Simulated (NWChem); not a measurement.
Al2H4F2; SMILES of its parts [AlH2][F].[F][AlH2]

```xyz
8

Al     0.0000    -1.4197     0.0000
Al     0.0000     1.4197     0.0000
F      1.1804     0.0000     0.0000
H      0.0000    -2.1049     1.4197
H      0.0000    -2.1049    -1.4197
F     -1.1804     0.0000     0.0000
H      0.0000     2.1049     1.4197
H      0.0000     2.1049    -1.4197
```
Atoms are numbered in this order, from 1.

All runs: NWChem. Pople sets run with spherical d functions. STO-3G and 3-21G are far too small for this property and stand as cheap habits. Coordinates come from a PBE0/def2-SVP optimisation. B3LYP is NWChem's, with the RPA form of VWN correlation. Field at 589 nm.

### Question
Among these, which level gives the highest value of “anisotropy (bohr³)”?
(A) B3LYP/aug-cc-pVDZ
(B) B3LYP/def2-SVP
(C) B3LYP/6-31G*
(D) B3LYP/def2-SVPD

### Answer
B, B3LYP/def2-SVP. Values: B3LYP/def2-SVPD 11.5; B3LYP/aug-cc-pVDZ 11.8; B3LYP/6-31G* 15.7; B3LYP/def2-SVP 17.7
